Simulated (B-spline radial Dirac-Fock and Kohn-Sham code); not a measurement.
# Electron momentum distribution of Mt⁹¹⁺: Compton profiles

System: Mt⁹¹⁺, configuration [Ne] 3s2 3p6 (predicted ground configuration).

These are calculated numbers from a radial atomic solver; the model is the impulse approximation on Dirac-Fock densities. pz is in atomic units of momentum; subshell profiles are per electron, for a selection of subshells; open shells are spread over both j values by their weights.

| pz | J total | J 1s1/2 | J 2p3/2 | J 3s1/2 | J 3p3/2 |
| --- | --- | --- | --- | --- | --- |
| 0 | 0.3621 | 0.00550 | 0.0123 | 0.0416 | 0.0279 |
| 1.2 | 0.3609 | 0.00549 | 0.0123 | 0.0411 | 0.0279 |
| 1.7 | 0.3598 | 0.00549 | 0.0123 | 0.0406 | 0.0279 |
| 2.3 | 0.3578 | 0.00549 | 0.0123 | 0.0397 | 0.0279 |
| 3.1 | 0.3544 | 0.00549 | 0.0123 | 0.0383 | 0.0279 |
| 4.3 | 0.3472 | 0.00548 | 0.0123 | 0.0355 | 0.0277 |
| 5.9 | 0.3339 | 0.00546 | 0.0123 | 0.0308 | 0.0271 |
| 8.1 | 0.3093 | 0.00544 | 0.0122 | 0.0238 | 0.0255 |
| 11 | 0.2682 | 0.00539 | 0.0121 | 0.0151 | 0.0216 |
| 15 | 0.2073 | 0.00530 | 0.0117 | 0.00729 | 0.0144 |
| 21 | 0.1360 | 0.00512 | 0.0107 | 0.00367 | 0.00566 |
| 28 | 0.09228 | 0.00485 | 0.00877 | 0.00346 | 0.00193 |
| 39 | 0.05909 | 0.00435 | 0.00554 | 0.00205 | 0.00150 |

J(0) = 0.3621. The 3p3/2 subshell gives the largest part, 31 %.

Mean momentum ⟨p⟩ by subshell (a.u.): 1s1/2 163, 2s1/2 58.0, 2p1/2 73.8, 2p3/2 51.2, 3s1/2 29.2, 3p1/2 34.3, 3p3/2 27.8.
